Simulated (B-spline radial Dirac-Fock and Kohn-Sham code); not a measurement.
Level of theory: relaxed Dirac-Fock hole states (ΔSCF) with Breit and QED corrections and a finite nucleus; a radial atomic solver. The model has no electron correlation.

**Question.** Identify the element and charge state from the binding energies below (tabulated ground configuration; the least bound level is included).

```
level  binding energy (eV)
   1s               5786.1
   2s                931.2
2p1/2                824.2
2p3/2                817.1
   3s                305.5
```

**Answer.** V¹¹⁺: Z = 23 with 12 electrons, [Ne] 3s2. The hydrogen-like estimate √(E/Ry) = 20.6 for the K level lies 2.4 below Z; the outermost level, at 305.5 eV, points to the charge.

**Question.** Identify the element and charge state from the binding energies below (tabulated ground configuration; the least bound level is included).

```
level  binding energy (eV)
   M2               3427.7
   N2                828.1
   N5                503.0
   O1                260.4
   N6                243.0
   O3                195.1
 O4,5                132.2
```

**Answer.** Hg⁸⁺: Z = 80 with 72 electrons, [Xe] 4f14 5d4.

**Question.** Identify the element and charge state from the binding energies below (tabulated ground configuration; the least bound level is included).

```csv
level,binding energy (eV)
K,123456.8
L3,19718.4
M2,7189.8
M4,5605.7
N1,3065.2
N3,2601.6
"N6,7",1928.5
```

**Answer.** Pu⁴¹⁺: Z = 94 with 53 electrons, [Kr] 4d10 4f7. The hydrogen-like estimate √(E/Ry) = 95.3 for the K level lies 1.3 above Z (screening lowers it, relativity raises it); the outermost level, at 1928.5 eV, points to the charge.

Values without a named source are computed, but for edge energies of neutral atoms, which are taken from tables.
